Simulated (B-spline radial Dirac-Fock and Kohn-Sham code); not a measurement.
Model: multi-electron Dirac-Fock with separately optimised hole states, Breit and Lamb-shift corrections added in first order. Program: an atomic code on a B-spline grid. Free neutral atoms.

**Question.** Order these X-ray lines by photon energy, lowest first.
A. Rh Kβ1
B. Cd Kβ3
C. Fm Lγ6
D. Ra Lγ1
E. Lr Lβ6
F. Rh Kβ2''

**Answer.** D (17842.5 eV), E (20172.7 eV), A (22720.3 eV), F (23165.8 eV), B (26056.2 eV), C (26486.9 eV).

Values without a named source are computed, but for edge energies of neutral atoms, which are taken from tables.
